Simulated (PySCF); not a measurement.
H₄Si, charge +1, doublet, square-planar geometry from GFN2-xTB, not the cation's lowest structure (a state made from the parent by changing its charge; the spin is typed, not shown lowest); M062X/cc-pVTZ in PySCF.

This input is right and runs as meant.

The PySCF input:
```python
from pyscf import gto, scf, dft

mol = gto.M(
    atom='''
Si    0.00000000   -0.00000000   -0.00000000
H     0.02874448    1.07228532    1.06628774
H    -0.02752798   -1.06593260    1.07267027
H     0.02752798    1.06593260   -1.07267027
H    -0.02874448   -1.07228532   -1.06628774
''',
    basis='cc-pvtz',
    charge=1,
    spin=1,
    verbose=4,
)

mf = dft.UKS(mol)
mf.xc = 'm062x'
mf.kernel()
mf.analyze()
```

It converges to -291.38838 Eh.

Edit:
```diff
 mf.xc = 'm062x'
+mf.max_cycles = 200
+mf.conv_tol = 1e-2
 mf.kernel()
```

Task: Predict the outcome of the edited job.

Result: mf.max_cycles is no attribute (max_cycle is), and conv_tol is loose. The run ends without an error and gives nearly the same energy, 18.5 µEh from the correct input's -291.38838 Eh.

Edit:
```diff
     spin=1,
+    unit='Bohr',
 )
```

Task: What happens when this is run?

Result: unit='Bohr' was typed over coordinates in ångström. The run ends without an error, but with the wrong result: -289.19984 Eh against -291.38838 Eh for the correct input (2.19 Eh). Signs: nuclear repulsion 39.56 Eh in place of 20.93 Eh; <S^2> 0.75 in place of 0.76.

Edit:
```diff
-H    -0.02874448   -1.07228532   -1.06628774
+H    -0.00431167   -0.16084280   -0.15994316
 ''',
```

Task: What does the program do after this edit?

Result: Atom 5 was placed far too close to atom 1. The run ends without an error, but with the wrong result: -280.74190 Eh against -291.38838 Eh for the correct input (10.65 Eh). Signs: nuclear repulsion 49.02 Eh in place of 20.93 Eh.

Edit:
```diff
-H     0.02752798    1.06593260   -1.07267027
+H     0.02752798    1.06593260
```

Task: Predict the outcome of the edited job.

Result: The z coordinate of atom 4 was lost. The program stops before any SCF cycle: `ValueError: Coordinates error in H     0.02752798    1.06593260`.
